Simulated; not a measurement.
Job for the program: R-CCSD(T)/cc-pVQZ on planar NH3 (SMILES N), the saddle point of its umbrella inversion and not the pyramidal minimum. The geometry is a B3LYP-D3(BJ)/def2-TZVP stationary point, held fixed.

Input:
```yaml
crystal:
  periodic: [false, false, false]
  atoms:
    - {symbol: N, position_ang: [0.00000013, 0.00000000, -0.00000000]}
    - {symbol: H, position_ang: [0.99743971, -0.00000000, 0.00000000]}
    - {symbol: H, position_ang: [-0.49871992, 0.86380818, 0.00000000]}
    - {symbol: H, position_ang: [-0.49871992, -0.86380818, 0.00000000]}
basis:
  gaussian:
    orbitals: cc-pVQZ
magnetization: {spin_polarized: false}
correlation: {method: ccsd_t, electrons: outside_noble_gas}
scf: {lower_state_search: off}
```

It printed:

```
WARN dft: RAYON_NUM_THREADS=1 ignored (pool sized by the plan → 1); use --threads N
Functional definition: HF
these checks for a lower state are left out or cut short: stability, starts, cluster_reference, orbital_swaps, neighbouring_geometries, increment
integrals: 0.32 GiB planned
830 factors; integrals over basis functions are off by at most 1.2e-3 eV
mean field: 0.22 GiB planned
mean field evaluation 1: about -1527.7691 eV, gradient 3.2e1 eV
mean field evaluation 2: about -1527.7691 eV, gradient 3.2e1 eV
mean field evaluation 4: about -1529.6800 eV, gradient 1.5e0 eV
mean field evaluation 8: about -1529.6886 eV, gradient 2.3e-4 eV
mean field -1529.68864624 eV, -56.2150208889 hartree, gradient 1.2e-6 eV, S^2 0.000000; 0 other end points of the search recorded, 0 dependent functions left out
1 core orbitals not correlated
reference -1529.68864624 eV, -56.2150208889 hartree; 4, 4 occupied and 140, 140 virtual orbitals, 830 factors
second order -6.83073491 eV of doubles, -0.00000000 eV of singles
coupled cluster: 0.62 GiB planned
cycle   1  -6.93417084 eV  change   -1.0e-1 eV  update   3.8e-2
cycle   2  -7.06485662 eV  change   -1.3e-1 eV  update   1.1e-2
cycle   3  -7.08279787 eV  change   -1.8e-2 eV  update   3.7e-3
cycle   4  -7.08314053 eV  change   -3.4e-4 eV  update   7.9e-4
cycle   5  -7.08334166 eV  change   -2.0e-4 eV  update   1.8e-4
cycle   6  -7.08335309 eV  change   -1.1e-5 eV  update   4.4e-5
cycle   7  -7.08335273 eV  change    3.6e-7 eV  update   7.8e-6
perturbative correction -0.23066733 eV, -0.0084768679 hartree
Total energy: -1537.00266629 eV, -56.4838061682 hartree
Checks for a lower state left out: stability, starts, cluster_reference, orbital_swaps, neighbouring_geometries, increment
```

The run converged.

Cost: around 6 core-seconds (rough).
